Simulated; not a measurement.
Basis-set extrapolation for `NC1=C[SiH]1Cl` (PBE0-D4/def2-TZVP geometry, frozen core). Multiplicity 1, RHF reference.

|  | def2-TZVPP | def2-QZVPP |
| --- | --- | --- |
| HF | -881.015578 | -881.043335 |
| MP2 correlation | -0.823554 | -0.887628 |
| CCSD(T) correlation | -0.902266 | not run |

Energies in hartree. Use E(X) = E(∞) + A·exp(−7.88·√X) for Hartree–Fock and E(X) = E(∞) + B·X^(−2.97) for correlation, with X = 3 and 4, and add CCSD(T) minus MP2 of the smaller set to the MP2 limit.

Problem. What is the CCSD(T) energy at the basis-set limit?

Solution. HF limit: -881.043335 + (-0.027757) × 0.13774 = -881.04716. MP2 limit: -0.887628 + (-0.064074) × 0.74074 = -0.93509. Higher-order term: -0.902266 − (-0.823554) = -0.07871. Total: -882.06096 hartree, 89.8 kcal/mol below CCSD(T)/def2-TZVPP.

Wall times of runs on this molecule (9 atoms): PBE0-D4/def2-TZVPP single point, 2.7 s; CCSD(T)/def2-TZVPP single point, 66 s. They ran on 4 threads of Intel Xeon Platinum 8488C. The hosts were shared, so the times are rough. The program was a development build.
